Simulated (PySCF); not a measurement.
# Steps of a relaxation of Eu(mal)3

Eu(mal)3 (singlet in the valence; each metal's 4f electrons, 6 of them, lie in its core potential, out of spins and levels). PySCF 2.14.0, RKS PBE0, Eu lcecp-1-SVP with ECP52, O def2-SVP, C def2-SVP, H def2-SVP; non-relativistic Hamiltonian with scalar-relativistic core potentials where named; density fitting; no spin-orbit coupling. Origin of the start: template. Columns: position (Å) and force (eV/Å). Energies are counted from the last step; some of the 14 steps are shown. Forces carry noise of the integration grid, about 0.01 to 0.03 eV/Å.

Run from Python with OMP_NUM_THREADS=8. Where DIIS fails, smearing, a level shift and second-order steps follow.
It took 7.6 min on 8 threads of Arm Neoverse V1 (shared host), from the converged density of the start.

```xyz
25
step 0  E = 0.812 eV
Eu    0.0000    0.0000    0.0000     0.00    0.00    0.00
O     2.0531   -0.7000    1.2124    -0.41    0.21   -0.30
O     2.0531    0.7000   -1.2124    -0.41   -0.21    0.30
C     3.3131   -0.6200    1.0739    -1.04    0.23   -0.38
C     3.3131    0.6200   -1.0739    -1.04   -0.23    0.38
C     3.9731    0.0000    0.0000    -0.12    0.00    0.00
H     3.9131   -1.0850    1.8793     0.15    0.03   -0.06
H     3.9131    1.0850   -1.8793     0.15   -0.03    0.06
H     5.0531    0.0000    0.0000     0.43    0.00    0.00
O    -0.4203    2.1280    1.2124     0.02   -0.46   -0.29
O    -1.6328    1.4280   -1.2124     0.40   -0.25    0.30
C    -1.1196    3.1792    1.0739     0.33   -1.02   -0.37
C    -2.1935    2.5592   -1.0739     0.72   -0.79    0.37
C    -1.9866    3.4408    0.0000     0.06   -0.10    0.00
H    -1.0169    3.9313    1.8793    -0.10    0.12   -0.06
H    -2.8962    2.8463   -1.8793    -0.05    0.15    0.06
H    -2.5266    4.3761    0.0000    -0.22    0.37    0.00
O    -1.6328   -1.4280    1.2124     0.40    0.25   -0.30
O    -0.4203   -2.1280   -1.2124     0.02    0.46    0.29
C    -2.1935   -2.5592    1.0739     0.72    0.79   -0.37
C    -1.1196   -3.1792   -1.0739     0.33    1.02    0.37
C    -1.9865   -3.4408    0.0000     0.06    0.10    0.00
H    -2.8962   -2.8463    1.8793    -0.05   -0.15   -0.06
H    -1.0169   -3.9313   -1.8793    -0.10   -0.12    0.06
H    -2.5265   -4.3761    0.0000    -0.22   -0.37    0.00
```

```xyz
25
step 4  E = 0.036 eV
Eu    0.0000    0.0000    0.0000     0.00    0.00    0.00
O     1.8738   -0.6590    1.1962    -0.25   -0.03    0.22
O     1.8737    0.6590   -1.1962    -0.25    0.03   -0.22
C     3.1207   -0.5859    1.0710     0.38   -0.19   -0.13
C     3.1207    0.5859   -1.0710     0.38    0.19    0.13
C     3.8078    0.0000    0.0000    -0.06    0.00    0.00
H     3.7388   -1.0581    1.8629    -0.05    0.07    0.06
H     3.7388    1.0581   -1.8629    -0.05   -0.07   -0.06
H     4.9006    0.0000    0.0000    -0.10    0.00    0.00
O    -0.3662    1.9522    1.1962     0.14   -0.20    0.23
O    -1.5076    1.2932   -1.1962     0.10   -0.23   -0.22
C    -1.0529    2.9955    1.0710    -0.02    0.43   -0.13
C    -2.0678    2.4096   -1.0710    -0.36    0.23    0.13
C    -1.9039    3.2976    0.0000     0.02   -0.04    0.00
H    -0.9530    3.7670    1.8629    -0.04   -0.08    0.06
H    -2.7858    2.7088   -1.8629     0.09   -0.01   -0.06
H    -2.4503    4.2440    0.0000     0.05   -0.08    0.00
O    -1.5076   -1.2932    1.1962     0.10    0.23    0.22
O    -0.3661   -1.9522   -1.1962     0.14    0.20   -0.23
C    -2.0677   -2.4096    1.0710    -0.36   -0.23   -0.13
C    -1.0529   -2.9955   -1.0710    -0.02   -0.43    0.13
C    -1.9039   -3.2977    0.0000     0.02    0.04    0.00
H    -2.7858   -2.7088    1.8629     0.09    0.01    0.06
H    -0.9530   -3.7670   -1.8629    -0.04    0.08   -0.06
H    -2.4503   -4.2441    0.0000     0.05    0.08    0.00
```

```xyz
25
step 9  E = 0.001 eV
Eu    0.0000    0.0000    0.0000     0.00    0.00    0.00
O     1.8604   -0.6504    1.2372     0.00    0.01   -0.01
O     1.8604    0.6504   -1.2372     0.00   -0.01    0.01
C     3.1091   -0.5725    1.0880     0.01    0.00    0.00
C     3.1091    0.5725   -1.0880     0.01    0.00    0.00
C     3.7805    0.0000    0.0000     0.00    0.00    0.00
H     3.7349   -1.0007    1.8973     0.00    0.00    0.00
H     3.7349    1.0008   -1.8973     0.00    0.00    0.00
H     4.8711    0.0000    0.0000     0.00    0.00    0.00
O    -0.3670    1.9364    1.2372    -0.02   -0.01    0.00
O    -1.4935    1.2860   -1.2372     0.02    0.01    0.01
C    -1.0588    2.9788    1.0880     0.00    0.01    0.00
C    -2.0504    2.4063   -1.0880     0.00    0.01    0.00
C    -1.8902    3.2740    0.0000     0.00    0.00    0.00
H    -1.0008    3.7349    1.8973     0.00    0.00    0.00
H    -2.7342    2.7342   -1.8973     0.00    0.00    0.00
H    -2.4356    4.2185    0.0000     0.00    0.00    0.00
O    -1.4935   -1.2860    1.2372     0.02   -0.01   -0.01
O    -0.3670   -1.9364   -1.2372    -0.02    0.01    0.00
C    -2.0504   -2.4063    1.0880     0.00   -0.01    0.00
C    -1.0587   -2.9789   -1.0880     0.00   -0.01    0.00
C    -1.8902   -3.2740    0.0000     0.00    0.00    0.00
H    -2.7341   -2.7342    1.8973     0.00    0.00    0.00
H    -1.0008   -3.7349   -1.8973     0.00    0.00    0.00
H    -2.4355   -4.2185    0.0000     0.00    0.00    0.00
```

Where does the relaxation end?

It converges at step 13 in D3:
```xyz
25
step 13  E = 0
Eu    0.0000    0.0000    0.0000
O     1.8634   -0.6013    1.2569
O     1.8634    0.6014   -1.2569
C     3.1124   -0.5293    1.1084
C     3.1124    0.5293   -1.1084
C     3.7857    0.0000    0.0000
H     3.7360   -0.9252    1.9357
H     3.7360    0.9252   -1.9357
H     4.8764    0.0000    0.0000
O    -0.4109    1.9144    1.2569
O    -1.4525    1.3130   -1.2569
C    -1.0978    2.9601    1.1084
C    -2.0146    2.4308   -1.1084
C    -1.8929    3.2785    0.0000
H    -1.0668    3.6981    1.9357
H    -2.6693    2.7729   -1.9357
H    -2.4382    4.2231    0.0000
O    -1.4525   -1.3131    1.2569
O    -0.4109   -1.9144   -1.2569
C    -2.0146   -2.4308    1.1084
C    -1.0978   -2.9601   -1.1084
C    -1.8928   -3.2785    0.0000
H    -2.6693   -2.7729    1.9357
H    -1.0667   -3.6981   -1.9357
H    -2.4382   -4.2231    0.0000
```

How did the contacts change?


| contact | start (Å) | end (Å) |
| --- | --- | --- |
| Eu1–O2 (mal) | 2.485 | 2.327 |
| Eu1–O11 (mal) | 2.485 | 2.327 |
| Eu1–O19 (mal) | 2.485 | 2.327 |
| Eu1–O18 (mal) | 2.485 | 2.327 |


An lcecp potential fixes the number of 4f electrons, so in runs with it no electron can move into or out of that shell.
